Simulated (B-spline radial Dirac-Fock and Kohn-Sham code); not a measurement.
# Internal conversion coefficients of Fr at 699 keV

Z = 87 (francium), transition energy 699 keV. These are calculated numbers from a radial B-spline solver; the model is a Dirac-Hartree-Slater potential of the neutral atom with a Latter tail (no hole, which puts coefficients of high multipoles low close above an edge), finite nucleus with surface currents. Subshells that would emit electrons below 1 keV are left out.

```
subshell  electron energy (keV)        E1        E3        E5        M4        M5
       K                 597.86   0.00488    0.0301     0.137     0.500     0.953
      L1                 680.36  0.000671   0.00596    0.0437     0.129     0.293
      L2                 681.09  8.54e-05   0.00747     0.105    0.0339    0.0950
      L3                 683.97  5.02e-05   0.00129    0.0150    0.0278     0.118
      M1                 694.35  0.000154   0.00146    0.0116    0.0328    0.0767
      M2                 694.67  2.21e-05   0.00201    0.0294   0.00936    0.0266
      M3                 695.34  1.36e-05  0.000364   0.00435   0.00827    0.0359
      M4                 695.86  1.54e-07  4.81e-06  0.000456  0.000168  0.000897
      M5                 696.00  2.11e-07  2.80e-06  0.000112  4.46e-05  0.000412
   total                          0.00594    0.0500     0.363     0.759      1.65
```

Question: For a pure M4 transition, what fraction of decays emits a photon?

Answer: 1/(1 + α) = 0.568 with the total α = 0.759; the total includes the outer subshells that are not listed.
